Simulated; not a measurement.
Consider the formal exchange of groups at the Si–C bond: `OC(O)C[SiH3]` + `O[SiH2]O[SiH2]F` → `O[SiH2]O[SiH2][SiH3]` + `OC(O)CF`.

Program: an electronic-structure code. Geometries: PBE0-D4/def2-TZVP. ΔE: electronic, gas phase. CCSD(T)/CBS adds triple-zeta CCSD(T) − MP2 to the extrapolated MP2 energy (def2 sets, frozen cores). One conformer a species, not always the lowest.

```csv
species,SCS-MP2/def2-QZVPP energy (Eh)
`OC(O)C[SiH3]`,-520.21075
`O[SiH2]O[SiH2]F`,-831.39105
`O[SiH2]O[SiH2][SiH3]`,-1022.40095
`OC(O)CF`,-329.10391
```

Q: Work out ΔE.

A: ΔE = (-1022.40095) + (-329.10391) − (-520.21075) − (-831.39105) = 0.09694 Eh = +254.5 kJ/mol. CCSD(T)/CBS gives +243.7 kJ/mol.

Largest T1 diagnostic among the species: 0.012.

From PBE to PBE0 (25 % exact exchange), in def2-TZVPP and without D4, ΔE moves by +9.1 kJ/mol.

Wall times of runs on species here: PBE0-D4/def2-TZVP vibrational analysis (2 runs), 2 to 3.5 min each. They ran on 4 threads of Arm Neoverse V1 (where recorded). Some shared hosts; development build.
